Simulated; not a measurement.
`Cl[SiH2]B1CN1` + `[NH2][GeH3]` → `Cl[SiH2][NH][GeH3]` + `B1CN1` at 400 K and 1 bar (cleavage of the Si–B bond).

Gas-phase electronic energies from the program, PBE0-D4/def2-TZVP geometries. CCSD(T)/CBS adds triple-zeta CCSD(T) − MP2 to the extrapolated MP2 energy (def2 sets, frozen cores). This one scheme is used for every species. For Ge outer-core shells are correlated without core-valence functions, which leaves a few kJ/mol of doubt a bond. Scalar relativity is left out up to krypton. Each species was taken in one conformer, which may not be the lowest.

```
             species  CCSD(T)/CBS energy (Eh)  H − E (kJ/mol)  S (J/(mol·K))
     `Cl[SiH2]B1CN1`               -869.43207           203.1          390.2
       `[NH2][GeH3]`              -2133.81884           149.5          296.9
`Cl[SiH2][NH][GeH3]`              -2883.36260           188.3          403.0
             `B1CN1`               -119.91915           159.9          273.3
```

H − E and S are ideal-gas, rigid-rotor, harmonic terms from PBE0-D4/def2-TZVP, for one conformer and one mirror image of each species. 1 Eh = 2625.50 kJ/mol, R = 8.31446 J/(mol·K).

Problem. By hand: ΔE, ΔH, ΔS and ΔG.

Solution. ΔE = (-2883.36260) + (-119.91915) − (-869.43207) − (-2133.81884) = -0.03084 Eh = -81.0 kJ/mol. Δ(H − E) = 188.3 + 159.9 − 203.1 − 149.5 = -4.4, so ΔH = -85.4 kJ/mol. ΔS = 403.0 + 273.3 − 390.2 − 296.9 = -10.8 J/(mol·K). ΔG = -85.4 − 400 × (-10.8)/1000 = -81.1 kJ/mol.

Problem. By hand: the equilibrium constant, and the temperature at which ΔG would vanish if ΔH and ΔS stayed fixed.

Solution. log₁₀ K = −ΔG/(RT ln 10) = 10.6. ΔG = 0 at ΔH/ΔS = 7907 K, far beyond where these terms or the molecules hold.

The number of gas molecules stays the same, so ΔS is small and ΔH decides. A doubt of 5 kJ/mol in ΔE shifts log₁₀ K by 0.7 here. Other conformers and mirror images would add mixing entropy, several J/(mol·K) or more a flexible species. Modes under 60 cm⁻¹, often nearly free rotors, make the harmonic entropy too high. These are equilibria of isolated gas molecules and say nothing of rates. Largest T1 diagnostic: 0.013 (customary marks: 0.02 for closed shells, 0.045 for open ones).

Wall-clock times of runs on species here (7 to 10 atoms): PBE0-D4/def2-TZVP relaxation (4 runs), 7 to 34 s each; PBE0-D4/def2-TZVP vibrational analysis (4 runs), 29 s to 2.3 min each. They ran on 2 to 4 threads of Arm Neoverse V1 or Intel Xeon Platinum 8581C (where recorded). Some hosts were shared with other jobs. The program was a development build.
